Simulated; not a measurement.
1-ethyl-3-methylimidazolium tris(triflyl)methide (C₁₀H₁₁F₉N₂O₆S₃): single points at one geometry.

```yaml
crystal:
  periodic: [false, false, false]
  atoms:
    - {symbol: C, position_ang: [4.052812, 1.862253, 1.693920]}
    - {symbol: C, position_ang: [3.012085, 0.810922, 1.349162]}
    - {symbol: N, position_ang: [1.692580, 1.114694, 1.917981]}
    - {symbol: C, position_ang: [1.190338, 0.643162, 3.110241]}
    - {symbol: C, position_ang: [-0.088515, 1.116497, 3.219751]}
    - {symbol: N, position_ang: [-0.336869, 1.875159, 2.098428]}
    - {symbol: C, position_ang: [-1.650674, 2.344593, 1.670587]}
    - {symbol: C, position_ang: [0.746587, 1.847729, 1.317759]}
    - {symbol: H, position_ang: [5.018630, 1.579297, 1.250370]}
    - {symbol: H, position_ang: [4.189852, 1.956543, 2.782183]}
    - {symbol: H, position_ang: [3.772527, 2.847642, 1.291272]}
    - {symbol: H, position_ang: [2.861888, 0.706470, 0.263798]}
    - {symbol: H, position_ang: [3.290243, -0.181591, 1.732723]}
    - {symbol: H, position_ang: [1.775229, 0.006871, 3.769412]}
    - {symbol: H, position_ang: [-0.845439, 0.957302, 3.983188]}
    - {symbol: H, position_ang: [-2.149879, 1.538416, 1.107411]}
    - {symbol: H, position_ang: [-1.526136, 3.218192, 1.018445]}
    - {symbol: H, position_ang: [-2.231219, 2.631224, 2.556089]}
    - {symbol: H, position_ang: [0.817714, 2.259931, 0.313677]}
    - {symbol: O, position_ang: [-3.582204, -1.095264, -2.479206]}
    - {symbol: S, position_ang: [-2.761083, -0.743623, -1.320764]}
    - {symbol: O, position_ang: [-2.875150, 0.579814, -0.694255]}
    - {symbol: C, position_ang: [-1.135712, -1.150648, -1.734356]}
    - {symbol: S, position_ang: [0.103659, -0.688562, -0.665680]}
    - {symbol: O, position_ang: [-0.551178, -0.496954, 0.650335]}
    - {symbol: O, position_ang: [1.045909, 0.346105, -1.137992]}
    - {symbol: C, position_ang: [1.231483, -2.190111, -0.355007]}
    - {symbol: F, position_ang: [0.615942, -3.328637, -0.609314]}
    - {symbol: F, position_ang: [1.535900, -2.141926, 0.957125]}
    - {symbol: F, position_ang: [2.360229, -2.103419, -1.032946]}
    - {symbol: S, position_ang: [-0.722855, -1.812410, -3.276087]}
    - {symbol: O, position_ang: [-1.556851, -2.937588, -3.675619]}
    - {symbol: O, position_ang: [0.745650, -1.900897, -3.245816]}
    - {symbol: C, position_ang: [-1.097304, -0.444492, -4.536397]}
    - {symbol: F, position_ang: [-1.127568, 0.745946, -3.938722]}
    - {symbol: F, position_ang: [-2.255577, -0.666390, -5.133706]}
    - {symbol: F, position_ang: [-0.125472, -0.447919, -5.444429]}
    - {symbol: C, position_ang: [-3.261173, -1.952016, 0.062964]}
    - {symbol: F, position_ang: [-4.459320, -2.443220, -0.228711]}
    - {symbol: F, position_ang: [-2.390825, -2.950277, 0.163706]}
    - {symbol: F, position_ang: [-3.328236, -1.312786, 1.228459]}
basis:
  gaussian: {orbitals: def2-SVP, fitting: {mean_field: def2-universal-jkfit}, initial_orbitals: start.molden}
hamiltonian: {xc: {name: revPBE}, dispersion: d4}
scf: {omitted_lower_state_checks: [starts]}
output: {orbitals: {seedname: orbitals}}
```

The file start.molden holds the orbitals of an earlier run on this structure, at another level or in another basis.

```sh
$ dft run in.yaml --threads 2 --pin off --events-out ev --progress --plain --max-ram 32768MiB --backend cuda --devices 0, --max-vram 18GiB
```

Shortened log:

```
Functional definition: revPBE
2641 factors; integrals over basis functions are off by at most 2.4e-1 eV
mean field evaluation 1: about -82691.5147 eV, gradient 1.3e1 eV
mean field evaluation 2: about -82692.0015 eV, gradient 3.8e-1 eV
mean field evaluation 4: about -82692.0062 eV, gradient 7.6e-4 eV
mean field -82692.00616387 eV, -3038.8751758672 hartree, gradient 1.7e-5 eV, S^2 0.000000; 0 other end points of the search recorded, 0 dependent functions left out
reference -82692.00623057 eV, -3038.8751783186 hartree; 131, 131 occupied and 356, 356 virtual orbitals, 2641 factors
Total energy: -82697.32414195 eV, -3039.0706079571 hartree
Checks for a lower state left out: starts
```

It took 9 s on 2 threads of AMD EPYC 7R13 on a shared host and a share (18 GiB) of an NVIDIA H100 80GB HBM3, peak host memory 0.97 GiB.

First input, but with `gaussian: {orbitals: def2-TZVP, fitting: {mean_field: def2-universal-jkfit}, initial_orbitals: start.molden}`, `hamiltonian: {xc: pbe, dispersion: d4}` (abridged; 13 s):

```
Functional definition: PBE
mean field -82723.54744068 eV, -3040.0342964105 hartree, gradient 1.5e-5 eV, S^2 0.000000
Total energy: -82725.46118662 eV, -3040.1046252768 hartree
Checks for a lower state left out: starts
```

As the first input, with `hamiltonian: {xc: pbe0, dispersion: d4}`, `output: {forces: true, orbitals: {seedname: orbitals}}` (abridged; 12 s):

```
Functional definition: PBE0
mean field -82651.38205895 eV, -3037.3822675474 hartree, gradient 2.3e-5 eV, S^2 0.000000
Total energy: -82653.05995878 eV, -3037.4439292291 hartree
Atom 0 force    -0.073437    -0.082577    -0.027140 eV/Å
Atom 1 force    -0.134158     0.110240     0.100823 eV/Å
Atom 2 force    -0.163046     0.093100    -0.037144 eV/Å
Atom 3 force    -0.164571     0.211910    -0.206393 eV/Å
Atom 4 force     0.221657     0.040174    -0.252843 eV/Å
Atom 5 force     0.179008    -0.097597    -0.090683 eV/Å
Atom 6 force     0.162841    -0.073142     0.037907 eV/Å
Atom 7 force    -0.050220    -0.247625     0.441594 eV/Å
Atom 8 force    -0.010757     0.009034     0.007990 eV/Å
Atom 9 force    -0.001458     0.000068    -0.023773 eV/Å
Atom 10 force     0.009414    -0.018651     0.010258 eV/Å
Atom 11 force     0.008992    -0.001779     0.041476 eV/Å
Atom 12 force    -0.005101     0.042009    -0.027727 eV/Å
Atom 13 force    -0.029157     0.020474    -0.012781 eV/Å
Atom 14 force     0.032060    -0.002242    -0.012501 eV/Å
Atom 15 force     0.001100     0.039964     0.003987 eV/Å
Atom 16 force    -0.009686    -0.014691     0.022308 eV/Å
Atom 17 force     0.007509     0.000154    -0.023754 eV/Å
Atom 18 force     0.003047    -0.008384     0.026408 eV/Å
Atom 19 force     0.321453     0.161300     0.490046 eV/Å
Atom 20 force    -0.194652     0.109189    -0.037330 eV/Å
Atom 21 force     0.056194    -0.519499    -0.259313 eV/Å
Atom 22 force    -0.001564     0.040431    -0.025739 eV/Å
Atom 23 force     0.161335     0.133815     0.206042 eV/Å
Atom 24 force     0.275023    -0.052871    -0.547096 eV/Å
Atom 25 force    -0.406697    -0.387323     0.220491 eV/Å
Atom 26 force     0.130380    -0.131825     0.114655 eV/Å
Atom 27 force     0.206098     0.391810     0.089726 eV/Å
Atom 28 force    -0.120160    -0.030405    -0.477091 eV/Å
Atom 29 force    -0.401478    -0.024609     0.228636 eV/Å
Atom 30 force     0.090108    -0.184849    -0.115626 eV/Å
Atom 31 force     0.354584     0.474355     0.176727 eV/Å
Atom 32 force    -0.586440     0.044882    -0.003540 eV/Å
Atom 33 force    -0.034736     0.122070    -0.144546 eV/Å
Atom 34 force     0.024311    -0.419733    -0.193481 eV/Å
Atom 35 force     0.408473     0.079451     0.216829 eV/Å
Atom 36 force    -0.321181     0.001972     0.305688 eV/Å
Atom 37 force    -0.067669    -0.126597     0.142319 eV/Å
Atom 38 force     0.405450     0.168751     0.093454 eV/Å
Atom 39 force    -0.303191     0.348389    -0.050192 eV/Å
Atom 40 force     0.020321    -0.219143    -0.408672 eV/Å
Dipole moment:     1.371108     1.670742     2.631763 e Å
Checks for a lower state left out: starts
```

As the first input, with `gaussian: {orbitals: def2-SVP, initial_orbitals: start.molden}`, `correlation: {method: mp2}` and without the key `hamiltonian` (abridged; 10 s):

```
Functional definition: HF
mean field -82409.15815255 eV, -3028.4807031727 hartree, gradient 2.4e-6 eV, S^2 0.000000
42 core orbitals not correlated: weight in the atoms' cores, before any rotation towards them, 1.000 or more for the frozen orbitals, at most 0.000 for the correlated occupied ones
second order -132.99583727 eV of doubles, -0.00000000 eV of singles
Total energy: -82542.15398982 eV, -3033.3682100444 hartree
Checks for a lower state left out: starts
```

The first input with `gaussian: {orbitals: STO-3G}`, `hamiltonian: {xc: hf}` (abridged; 8.5 s):

```
Functional definition: HF
mean field -81407.26055797 eV, -2991.6616456824 hartree, gradient 2.5e-5 eV, S^2 0.000000
Total energy: -81407.26055797 eV, -2991.6616456824 hartree
Checks for a lower state left out: starts
```

Geometry: r2SCAN-D4/def2-SVP.

Correlated methods freeze 42 core orbitals. Single mean-field runs in def2-SVP, def2-TZVP are fitted with def2-universal-jkfit.
